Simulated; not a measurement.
Question: The table gives one normalised radial function P(r) = r R(r) of Np82+ in [Ne] 3s1 (r in bohr). All-electron calculation, scalar-relativistic Kohn-Sham, PBE, spin-unpolarised, spherical densities, point nucleus. Program: a radial shooting solver on a logarithmic mesh with Libxc functionals.

r              P
0.001021   1.2465
0.001133   1.3281
0.001257   1.4130
0.001395   1.5008
0.00156    1.5981
0.001731   1.6905
0.001921   1.7839
0.002148   1.8847
0.002384   1.9771
0.002645   2.0669
0.002935   2.1524
0.003283   2.2371
0.003642   2.3064
0.004042   2.3638
0.004485   2.4059
0.005016   2.4300
0.005566   2.4284
0.006176   2.3991
0.006853   2.3374
0.007665   2.2291
0.008505   2.0848
0.009437   1.8935
0.01056    1.6305
0.01171    1.3302
0.013      0.9745
0.01442    0.5637
0.01613    0.0633
0.0179    -0.4487
0.01986   -0.9965
0.02204   -1.5664
0.02465   -2.1848
0.02735   -2.7408
0.03035   -3.2546
0.03394   -3.7314
0.03766   -4.0761
0.04179   -4.3037
0.04637   -4.3972
0.05186   -4.3382
0.05755   -4.1371
0.06386   -3.8090
0.07085   -3.3783
0.07925   -2.8387
0.08794   -2.3085
0.09758   -1.7906
0.1083    -1.3187
0.1211    -0.8901
0.1344    -0.5789
0.1491    -0.3513
0.1668    -0.1883
0.1851    -0.0966
0.2053    -0.0451
0.2278    -0.0190
0.2548    -0.0066
0.2828    -0.0021
0.3138    -0.0006
0.3482    -0.0001
0.3894    0.0000
0.4321    0.0000

Which n and l does it have? It may be an empty orbital.

Answer: n = 2, l = 0: the number of nodes gives n - l - 1 = 1, the rise at small r (about r^(l+1), flatter next to the nucleus through relativity) gives l, and the extent must fit the shell. The curve is that of 2s. 2s: eigenvalue -30355 eV, 1 radial node at r = 0.0163 bohr, <r> = 0.0556 bohr, 90 % of the charge inside 0.0868 bohr.

Timing: the calculation behind this needed 0.05 s (wall time) on one thread (processor not recorded).
